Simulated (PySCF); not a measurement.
A PySCF script (with the pyscf-properties extension) for the NMR shieldings of `InChI=1S/C6H11F3SeSi/c1-11(10)5-3-2-4(5)6(7,8)9/h4-5,10-11H,2-3H2,1H3/t4-,5+,11+/m0/s1`, on a PBE0-D3(BJ)/def2-SVP geometry:

```python
import basis_set_exchange as bse
import numpy as np
from pyscf import gto, dft
from pyscf.prop import nmr

atoms = """
C     2.920614    0.279820   -0.117016
Si    1.292008   -0.213375    0.674647
Se    0.715226    1.404319    2.207220
C     0.013607   -0.368133   -0.718192
C    -0.502706    0.995916   -1.251358
C    -1.833513    0.744565   -0.521635
C    -1.458957   -0.743077   -0.427093
C    -1.821298   -1.504109    0.816408
F    -1.365381   -0.906255    1.931357
F    -1.311834   -2.740105    0.800034
F    -3.146111   -1.613834    0.946785
H     2.817311    1.227462   -0.668061
H     3.251128   -0.495345   -0.826482
H     3.705841    0.404593    0.643466
H     1.422767   -1.512580    1.395183
H     1.769831    2.316268    1.736972
H     0.497883   -1.015952   -1.469699
H    -0.614535    0.993161   -2.346151
H     0.052010    1.900746   -0.957308
H    -2.768492    0.995159   -1.041365
H    -1.831644    1.216439    0.471887
H    -1.884949   -1.317064   -1.265001
"""
names = dict.fromkeys(["C", "Si", "Se", "F", "H"], "pcSseg-1")
basis = {el: gto.basis.parse(bse.get_basis(n, elements=[el], fmt="nwchem")) for el, n in names.items()}
mol = gto.M(atom=atoms, basis=basis, charge=0, verbose=0)
mf = dft.RKS(mol, xc="HYB_GGA_XC_B97_2")
mf.grids.level = 2
mf.grids.alignment = dft.numint.BLKSIZE   # the property module wants whole blocks of grid points
mf.conv_tol = 1e-9
mf.kernel()

calc = nmr.RKS(mf)   # GIAO
C = mf.mo_coeff
Co = C[:, mf.mo_occ > 0]
resp = mf.gen_response(singlet=True, hermi=2)
def vind(x):   # induced exchange potential for any number of trial vectors
    d = np.einsum("pi,xij,qj->xpq", C, 2 * x.reshape(-1, C.shape[1], Co.shape[1]), Co, optimize=True)
    return np.einsum("xpq,pi,qj->xij", resp(d - d.transpose(0, 2, 1)), C, Co, optimize=True).ravel()
mo1, _ = nmr.rhf.solve_mo1(calc, with_cphf=vind)
sigma = calc.kernel(mo1)
for i, s in enumerate(sigma):   # ppm
    print("%2d %-2s %9.2f" % (i, mol.atom_pure_symbol(i), np.trace(s) / 3))
```

**Question.** Give the expected output.

**Answer.** 
```
 0 C     183.60
 1 Si    353.99
 2 Se   2152.30
 3 C     160.09
 4 C     163.71
 5 C     160.69
 6 C     142.97
 7 C      52.90
 8 F     265.03
 9 F     262.02
10 F     264.41
11 H      31.13
12 H      31.21
13 H      30.96
14 H      26.34
15 H      31.35
16 H      29.78
17 H      29.27
18 H      29.52
19 H      29.51
20 H      28.68
21 H      28.52
```

These numbers come from an equivalent density-fitted implementation of the same equations, which agrees with the script to about 0.01 ppm for H and up to a few tenths of a ppm for heavy atoms, so last digits may differ.

Relativistic effects, spin–orbit coupling among them, are left out; they matter for Se and for the light atoms bonded to it.

Size and cost of the density-fitted run: 273 basis functions; peak memory 2.1 GiB.

Timing: the B97-2/pcSseg-1 NMR shielding run behind this (22 atoms in its input) took 39 s of wall time on 2 threads of AMD EPYC 7B13. The host was shared with other jobs.
